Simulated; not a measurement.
Trial structure: [stibine]+, multiplicity 4.

```xyz
4

Sb     0.0069    -0.0014     0.7254
H     -0.8577    -1.0570    -0.2533
H     -0.4761     1.2814    -0.2464
H      1.3269    -0.2230    -0.2257
```
Charge +1, spin multiplicity 4.

Calculation: r2SCAN/def2-TZVP with def2 ECPs, unrestricted.

After 31 energy evaluations the energy has fallen by 120.0 kcal/mol and it rearranges; an H2 unit (H2–H3 0.77 Å) sits side-on at Sb1. Against the intended bonding: No longer counted as bonds: Sb1–H2 and Sb1–H3 (both 1.68 → 2.35 Å). Newly counted as bonds: H2–H3 (2.37 → 0.77 Å). The end point (C2v): minimum.

Final geometry:
```xyz
4

Sb     0.6554     0.1522     0.1901
H     -1.6098    -0.4157    -0.0696
H     -1.4242    -0.2889    -0.8105
H      2.3786     0.5524     0.6900
```

At this level the state lies 49.9 kcal/mol above the end found at multiplicity 2. At the end point <S²> = 3.76. Spin–orbit coupling is left out, which matters for heavy atoms. Bonds are judged by distance (1.2 times the sum of covalent radii, 1.32 for bridging hydrogen, 1.5 where pieces are held stiffly; atoms across a flat four-ring of two O, N, S or halogen bridges, and doubly bridged s-block atoms, are not joined).
